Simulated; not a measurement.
The numbers below are computed, except where a source is named.
Am II, 94 electrons, occupied as [Rn] 5f8 (not the ground configuration). Code: a radial shooting solver on a logarithmic mesh with Libxc functionals. Model: scalar-relativistic Kohn-Sham, PBE, spin-polarised, spherical densities, point nucleus; open shells are filled with parallel spins first (spin-orbit coupling, left out, can overturn this in heavy ions).

Normalised radial functions P(r) = r R(r), r in bohr:

r,6p up,6p down
0.0006134,0.0011,0.0011
0.0007083,0.0014,0.0013
0.0008246,0.0017,0.0017
0.00096,0.0022,0.0022
0.001118,0.0028,0.0028
0.001291,0.0036,0.0035
0.001503,0.0045,0.0044
0.001749,0.0057,0.0056
0.00202,0.0072,0.0070
0.002352,0.0091,0.0089
0.002738,0.0116,0.0112
0.003187,0.0146,0.0142
0.003681,0.0182,0.0177
0.004285,0.0229,0.0222
0.004989,0.0286,0.0278
0.005761,0.0353,0.0343
0.006707,0.0438,0.0425
0.007808,0.0539,0.0523
0.00909,0.0657,0.0638
0.0105,0.0786,0.0763
0.01222,0.0937,0.0910
0.01423,0.1101,0.1069
0.01643,0.1258,0.1222
0.01913,0.1416,0.1375
0.02227,0.1544,0.1500
0.02592,0.1619,0.1572
0.02994,0.1611,0.1564
0.03485,0.1486,0.1443
0.04058,0.1211,0.1176
0.04686,0.0795,0.0772
0.05455,0.0198,0.0192
0.06351,-0.0520,-0.0505
0.07393,-0.1263,-0.1227
0.08539,-0.1861,-0.1807
0.0994,-0.2210,-0.2146
0.1157,-0.2105,-0.2044
0.1336,-0.1495,-0.1452
0.1556,-0.0355,-0.0344
0.1811,0.1072,0.1042
0.2109,0.2382,0.2314
0.2435,0.3079,0.2990
0.2835,0.2865,0.2781
0.33,0.1568,0.1519
0.3811,-0.0406,-0.0399
0.4437,-0.2656,-0.2583
0.5166,-0.4270,-0.4146
0.6014,-0.4553,-0.4413
0.6945,-0.3330,-0.3215
0.8085,-0.0708,-0.0664
0.9412,0.2588,0.2536
1.087,0.5549,0.5411
1.265,0.7812,0.7631
1.473,0.8821,0.8667
1.715,0.8585,0.8515
1.981,0.7488,0.7517
2.306,0.5834,0.5954
2.684,0.4092,0.4266
3.1,0.2649,0.2835
3.609,0.1499,0.1660
4.201,0.0749,0.0863
4.891,0.0325,0.0391
5.649,0.0127,0.0160
6.576,0.0039,0.0052

6p up: eigenvalue -26.826 eV, 4 radial nodes at r = 0.0570, 0.162, 0.371, 0.836 bohr, <r> = 1.76 bohr, 90 % of the charge inside 2.57 bohr. 6p down: eigenvalue -24.458 eV, 4 radial nodes at r = 0.0570, 0.162, 0.371, 0.835 bohr, <r> = 1.80 bohr, 90 % of the charge inside 2.63 bohr.

Time and hardware: the run behind this took 0.56 s (wall time) on one thread (processor not recorded).
